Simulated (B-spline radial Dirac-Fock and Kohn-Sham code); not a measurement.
**Two-hole binding energies of Bh⁷⁴⁺**

System: Bh⁷⁴⁺, configuration [Ar] 3d10 4s2 4p3 (predicted ground configuration).

Input file task.json (cfg lists n, l and occupation; rrms is the nuclear radius in fm):

```json
{"items": [{
  "Z": 107,
  "q": 74,
  "cfg": [[1, 0, 2], [2, 0, 2], [2, 1, 6], [3, 0, 2], [3, 1, 6], [3, 2, 10], [4, 0, 2], [4, 1, 3]],
  "A": 270,
  "rrms": 5.9733,
  "do": ["binding", "quiet", "double"]
}]}
```

Command: `python xray_run.py task.json out`

Calculated with a radial finite-basis atomic code, using relaxed Dirac-Fock hole states (ΔSCF) with Breit and QED corrections and a finite nucleus. U is the two-hole binding energy less the two single-hole energies, the effective repulsion of the holes after relaxation. Each two-hole energy is an average over J within one jj subconfiguration.

| holes | E(a) (eV) | E(b) (eV) | E(ab) (eV) | U (eV) |
| --- | --- | --- | --- | --- |
| 1s⁻¹ 2p3/2⁻¹ | 174063.9 | 29581.4 | 204291.1 | 645.8 |
| 1s⁻¹ 3p3/2⁻¹ | 174063.9 | 11345.6 | 185684.9 | 275.3 |
| 1s⁻¹ 3d3/2⁻¹ | 174063.9 | 10683.0 | 185019.5 | 272.5 |
| 1s⁻¹ 3d5/2⁻¹ | 174063.9 | 10303.6 | 184622.7 | 255.2 |
| 2s⁻¹ 2p3/2⁻¹ | 38922.0 | 29581.4 | 68947.5 | 444.1 |
| 2s⁻¹ 3p3/2⁻¹ | 38922.0 | 11345.6 | 50506.4 | 238.8 |
| 2s⁻¹ 3d3/2⁻¹ | 38922.0 | 10683.0 | 49869.4 | 264.3 |
| 2s⁻¹ 3d5/2⁻¹ | 38922.0 | 10303.6 | 49475.6 | 250.1 |
| 2p3/2⁻¹ 3s⁻¹ | 29581.4 | 13890.1 | 43724.9 | 253.4 |
| 2p3/2⁻¹ 3d3/2⁻¹ | 29581.4 | 10683.0 | ? | ? |
| 2p3/2⁻¹ 3d5/2⁻¹ | 29581.4 | 10303.6 | 40130.8 | 245.9 |
| 3d3/2⁻² | 10683.0 | 10683.0 | 21576.1 | 210.0 |
| 3d3/2⁻¹ 3d5/2⁻¹ | 10683.0 | 10303.6 | 21193.0 | 206.4 |
| 3d5/2⁻² | 10303.6 | 10303.6 | 20808.2 | 201.1 |

Problem. Give the missing two-hole energy and U.

Solution. E(ab) = 40528.5 eV and U = 264.1 eV.
